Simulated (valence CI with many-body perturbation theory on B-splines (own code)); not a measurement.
## Level structure of Rf99+

Calculated by relativistic CI+MBPT: three valence electrons over a frozen Dirac-Fock core [He], radial functions for each j: 11 s, 11 p, 9 d, 7 f, 5 g, 2 h, 1 i, with the one-electron correlation potential Σ1 (screened to all orders), the two-electron term Σ2, the three-electron term Σ3, Breit, model QED; selected single and double excitations, second order for the rest (own B-spline code, finite nucleus).

No measured spectrum was set against this ion. As an estimate, large intervals hold to a few tenths of a per cent, small ones and those within an open d or f shell to about a per cent.

Levels 46 to 87 of 87, with energies above the lowest level, (2s^2 2p1/2) J=1/2. "Leading %" is the weight of the configuration and term that name the level; weights of strongly mixed levels are sums over their largest components and can fall short. In the jj column 3d3/2^4 stands for four electrons in 3d with j = 3/2. Lifetimes count E1, E2, E3, M1 and M2 decay at the calculated energies, and are blank where another channel may lead or the interval is too uncertain; long ones can be off by a factor of two.

| No. | Configuration | Term | J | E (eV) | Leading % | Second component | Lifetime | Leading jj |
| --- | --- | --- | --- | --- | --- | --- | --- | --- |
| 46 | 2s2p3s | ²P° | 1/2 | 33144 | 89 | 11 % 2s2p3s ⁴P° | 371 as | 2s 2p3/2 3s (100 %) |
| 47 | 2s2p3p | ²D | 5/2 | 33145 | 44 | 38 % 2s2p3p ⁴D | 397 as | 2s 2p3/2 3p1/2 (100 %) |
| 48 | 2s2p3p | ⁴P | 3/2 | 33150 | 45 | 28 % 2s2p3p ⁴S | 996 as | 2s 2p3/2 3p1/2 (100 %) |
| 49 | 2s2p3s | ²P° | 3/2 | 33162 | 82 | 17 % 2s2p3s ⁴P° | 667 as | 2s 2p3/2 3s (100 %) |
| 50 | 2s2p3p | ²P | 1/2 | 33292 | 45 | 22 % 2s2p3p ²S | 311 as | 2s 2p3/2 3p1/2 (98 %) |
| 51 | 2s2p3p | ²D | 3/2 | 33294 | 60 | 19 % 2s2p3p ²P | 485 as | 2s 2p3/2 3p1/2 (99 %) |
| 52 | 2s²4s | ²S | 1/2 | 33450 | 98 |  | 1.05 fs | 2s^2 4s (98 %) |
| 53 | 2p²3s | ⁴P | 3/2 | 33483 | 88 | 9 % 2p²3s ²P | 795 as | 2p1/2 2p3/2 3s (100 %) |
| 54 | 2p²3s | ²D | 5/2 | 33496 | 66 | 34 % 2p²3s ⁴P | 729 as | 2p1/2 2p3/2 3s (100 %) |
| 55 | 2p²3s | ²P | 1/2 | 33500 | 66 | 33 % 2p²3s ⁴P | 420 as | 2p1/2 2p3/2 3s (98 %) |
| 56 | 2s²4p | ²P° | 1/2 | 33508 | 98 |  | 1.64 fs | 2s^2 4p1/2 (98 %) |
| 57 | 2p²3s | ²D | 3/2 | 33510 | 64 | 35 % 2p²3s ²P | 437 as | 2p1/2 2p3/2 3s (99 %) |
| 58 | 2p²3p | ⁴P° | 1/2 | 33584 | 50 | 28 % 2p²3p ⁴D° | 227 as | 2p1/2 2p3/2 3p1/2 (100 %) |
| 59 | 2p²3p | ⁴D° | 3/2 | 33587 | 52 | 24 % 2p²3p ²D° | 230 as | 2p1/2 2p3/2 3p1/2 (100 %) |
| 60 | 2p²3p | ²F° | 5/2 | 33594 | 51 | 30 % 2p²3p ²D° | 234 as | 2p1/2 2p3/2 3p1/2 (100 %) |
| 61 | 2p²3p | ²P° | 3/2 | 33698 | 44 | 22 % 2p²3p ²D° | 232 as | 2p1/2 2p3/2 3p1/2 (99 %) |
| 62 | 2s2p4s | ⁴P° | 1/2 | 33765 | 79 | 19 % 2s2p4s ²P° | 1.02 fs | 2s 2p1/2 4s (100 %) |
| 63 | 2s2p4s | ⁴P° | 3/2 | 33803 | 56 | 43 % 2s2p4s ²P° | 1.01 fs | 2s 2p1/2 4s (99 %) |
| 64 | 2s2p4p | ⁴D | 1/2 | 33814 | 68 | 21 % 2s2p4p ²P | 886 as | 2s 2p1/2 4p1/2 (100 %) |
| 65 | 2s2p4s | ²P° | 1/2 | 33818 | 90 | 10 % 2s2p4s ⁴P° | 981 as | 2s 2p1/2 4s (100 %) |
| 66 | 2s2p4p | ⁴D | 3/2 | 33851 | 38 | 36 % 2s2p4p ²D | 621 as | 2s 2p1/2 4p1/2 (100 %) |
| 67 | 2s2p4p | ⁴P | 1/2 | 33875 | 42 | 31 % 2s2p4p ²S | 930 as | 2s 2p1/2 4p1/2 (100 %) |
| 68 | 2p²4s | ⁴P | 1/2 | 34316 | 44 | 32 % 2p²4s ²S | 971 as | 2p1/2^2 4s (98 %) |
| 69 | 2p²4p | ²P° | 1/2 | 34361 | 48 | 37 % 2p²4p ⁴D° | 455 as | 2p1/2^2 4p1/2 (98 %) |
| 70 | 2s²4p | ²P° | 3/2 | 34441 | 98 |  | 4.53 fs | 2s^2 4p3/2 (98 %) |
| 71 | 2s²4d | ²D | 3/2 | 34473 | 98 |  | 285 as | 2s^2 4d3/2 (98 %) |
| 72 | 2s²4d | ²D | 5/2 | 34688 | 98 |  | 351 as | 2s^2 4d5/2 (98 %) |
| 73 | 2s²4f | ²F° | 5/2 | 34702 | 98 |  | 666 as | 2s^2 4f5/2 (98 %) |
| 74 | 2s2p4p | ⁴P | 3/2 | 34754 | 31 | 27 % 2s2p4p ⁴D | 2.02 fs | 2s 2p1/2 4p3/2 (100 %) |
| 75 | 2s2p4d | ⁴F° | 3/2 | 34782 | 57 | 16 % 2s2p4d ²D° | 560 as | 2s 2p1/2 4d3/2 (100 %) |
| 76 | 2s2p4p | ²D | 5/2 | 34795 | 43 | 40 % 2s2p4p ⁴D | 4.57 fs | 2s 2p1/2 4p3/2 (100 %) |
| 77 | 2s2p4p | ²D | 3/2 | 34796 | 40 | 27 % 2s2p4p ²P | 1.21 fs | 2s 2p1/2 4p3/2 (100 %) |
| 78 | 2s2p4p | ²P | 1/2 | 34798 | 45 | 21 % 2s2p4p ²S | 874 as | 2s 2p1/2 4p3/2 (100 %) |
| 79 | 2s²4f | ²F° | 7/2 | 34801 | 98 |  | 707 as | 2s^2 4f7/2 (98 %) |
| 80 | 2s2p4d | ²F° | 5/2 | 34820 | 39 | 35 % 2s2p4d ⁴F° | 1.06 fs | 2s 2p1/2 4d3/2 (100 %) |
| 81 | 2s2p4d | ²D° | 3/2 | 34827 | 28 | 22 % 2s2p4d ²P° | 282 as | 2s 2p1/2 4d3/2 (100 %) |
| 82 | 2s2p4d | ⁴D° | 1/2 | 34831 | 51 | 43 % 2s2p4d ²P° | 233 as | 2s 2p1/2 4d3/2 (100 %) |
| 83 | 2s2p4d | ⁴D° | 5/2 | 34999 | 28 | 25 % 2s2p4d ⁴P° | 364 as | 2s 2p1/2 4d5/2 (100 %) |
| 84 | 2s2p4f | ⁴G | 5/2 | 35010 | 42 | 19 % 2s2p4f ⁴F | 667 as | 2s 2p1/2 4f5/2 (100 %) |
| 85 | 2s2p4d | ²F° | 7/2 | 35037 | 43 | 34 % 2s2p4d ⁴F° | 383 as | 2s 2p1/2 4d5/2 (100 %) |
| 86 | 2s2p4d | ²F° | 5/2 | 35043 | 36 | 30 % 2s2p4d ²D° | 362 as | 2s 2p1/2 4d5/2 (100 %) |
| 87 | 2s2p4d | ²P° | 3/2 | 35045 | 40 | 29 % 2s2p4d ²D° | 352 as | 2s 2p1/2 4d5/2 (100 %) |

Cost: the run behind this took 94 s on one thread of Intel Xeon Platinum 8488C (Sapphire Rapids). The host was shared, so the time is rough.
